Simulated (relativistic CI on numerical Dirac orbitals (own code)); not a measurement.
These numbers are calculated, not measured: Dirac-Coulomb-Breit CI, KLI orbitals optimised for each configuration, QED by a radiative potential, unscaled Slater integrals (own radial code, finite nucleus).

The strongest absorption lines from the ground level of an ion, among the configurations computed and to levels below about 5580 eV (vacuum wavelength in nm, gf): 0.29615 (0.00032), 0.38703 (0.00018), 0.68076 (1.5), 0.71377 (0.12).

**Question.** Which ion is it?
A. Cf LXXXVII
B. Cf LXXXIII
C. Cn XCIX
D. Cf LXXXV

**Answer.** D. Cf LXXXV has 14 electrons and the ground level 3s2 3p2 3P_0; the strongest line goes to 3s2 3p 3d 3D°_1. The pattern of lines fixes the number of electrons, and along that sequence the line energies rise steadily with the charge (about as its square where n changes within one kind of shell, about linearly where n is kept but much faster in heavy ions where fine structure, which grows about as Z⁴, sets the gap, and irregularly where shells cross), which fixes Z. Configurations outside the model, such as inner-shell arrays, can give stronger lines. At this charge energies of transitions that change n are usually good to better than 1 %, and those within a shell (Δn = 0) to a few per cent.

LS names give the leading component of a level, which can be under half, so a name can repeat, a term be missing and a line seem to break the LS rules.

The calculation behind this took 0.77 s on one thread (processor not recorded).
